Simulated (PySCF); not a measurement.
The same groups moved round the core (silole formyl+trifluoromethyl). All species are isolated molecules in the gas phase. One relaxed conformer stands for each flexible species; it need not be the lowest. Strings in code marks are SMILES.

The numbers are results of PBE-D3(BJ)/def2-TZVP // B3LYP-D3(BJ)/def2-SVP (PySCF), not measurements. All candidates: neutral, multiplicity 1. Excitations are Tamm–Dancoff values on a coarser integration grid. The basis has no diffuse functions, so Rydberg states are missing or too high.

The LUMO is -3.97 eV and the HOMO comes out as -6.31 eV. The S1 excitation (TDA) is 2.48 eV.

Q: Say which member has these values.
A. `O=C[Si@@H]1C=CC(C(F)(F)F)=C1` (O–C–Si–C torsion 129°)
B. `O=CC1=C(C(F)(F)F)[SiH2]C=C1` (O–C–C–C torsion 180°)
C. `O=CC1=CC=C[Si@@H]1C(F)(F)F` (O–C–C–Si torsion 1°)
D. `O=C[Si]1(C(F)(F)F)C=CC=C1` (O–C–Si–C torsion 175°)

A: B, `O=CC1=C(C(F)(F)F)[SiH2]C=C1` (O–C–C–C torsion 180°). The others give `O=CC1=CC=C[Si@@H]1C(F)(F)F` (O–C–C–Si torsion 1°): -3.82 eV, -6.02 eV, 2.30 eV; `O=C[Si]1(C(F)(F)F)C=CC=C1` (O–C–Si–C torsion 175°): -3.18 eV, -5.86 eV, 2.95 eV; `O=C[Si@@H]1C=CC(C(F)(F)F)=C1` (O–C–Si–C torsion 129°): -3.25 eV, -5.87 eV, 3.02 eV
